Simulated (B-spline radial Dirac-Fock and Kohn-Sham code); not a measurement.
## Pa: non-radiative channels of the N6 vacancy

System: the free protactinium atom, configuration [Rn] 5f2 6d1 7s2.

The run's input, task.json:

```json
{"items": [{
  "Z": 91,
  "q": 0,
  "cfg": [[1, 0, 2], [2, 0, 2], [2, 1, 6], [3, 0, 2], [3, 1, 6], [3, 2, 10], [4, 0, 2], [4, 1, 6], [4, 2, 10], [4, 3, 14], [5, 0, 2], [5, 1, 6], [5, 2, 10], [5, 3, 2], [6, 0, 2], [6, 1, 6], [6, 2, 1], [7, 0, 2]],
  "A": 231,
  "rrms": 5.6995,
  "do": ["binding", "quiet", "decay"],
  "holes": ["K", "L1", "L2", "L3", "M1", "M2", "M3", "M4", "M5", "N1", "N2", "N3", "N4", "N5", "N6", "N7"]
}]}
```

Run with: `python xray_run.py task.json out`

Model: a relativistic independent-particle model: LDA orbitals of the hole state, radiative multipoles to third order, Auger rates from the Coulomb interaction with a continuum orbital, Dirac-Fock energies. Program: a radial finite-basis atomic code. Kinetic energies are configuration averages from the vacuum level; the two-hole energies are estimated from single-hole states.

```
transition  kinetic energy (eV)  width (meV)  share (%)
   N6-O2O5                 5.14         7.06        3.6
   N6-O1P3                20.80         1.97        1.0
   N6-O1O6                36.67         8.30        4.2
   N6-O3O4                48.14         22.1       11.3
   N6-O2P1                54.61         5.75        2.9
   N6-O3O5                56.95         18.3        9.3
   N6-O2P2                76.35         3.15        1.6
   N6-O2P3                85.34         5.76        2.9
   N6-O2O6                101.5         8.49        4.3
   N6-O2O7                102.0         1.82        0.9
   N6-O3P1                104.6         2.89        1.5
   N6-O3P2                125.9         2.10        1.1
   N6-O4O4                146.5         10.1        5.2
   N6-O3O6                151.4         13.7        7.0
   N6-O4O5                153.8         16.2        8.3
   N6-O5O5                161.5         2.84        1.4
   N6-O4P2                223.9         4.81        2.5
   N6-O5P2                231.1         3.74        1.9
   N6-O4P3                232.9         3.36        1.7
   N6-O5P3                240.4         1.80        0.9
   N6-O4O6                250.0         13.1        6.7
   N6-O4O7                250.1         2.94        1.5
   N6-O5O6                256.9         18.0        9.2
   N6-O6P3                333.6         2.11        1.1
```

The listed channels hold 92 % of the non-radiative rate. Summed by principal shells, of 0.196 eV in all: NOO 74.8 %, NOP 23.8 %, NOQ 0.9 %, NPP 0.4 %.

Values without a named source are computed, but for edge energies of neutral atoms, which are taken from tables.
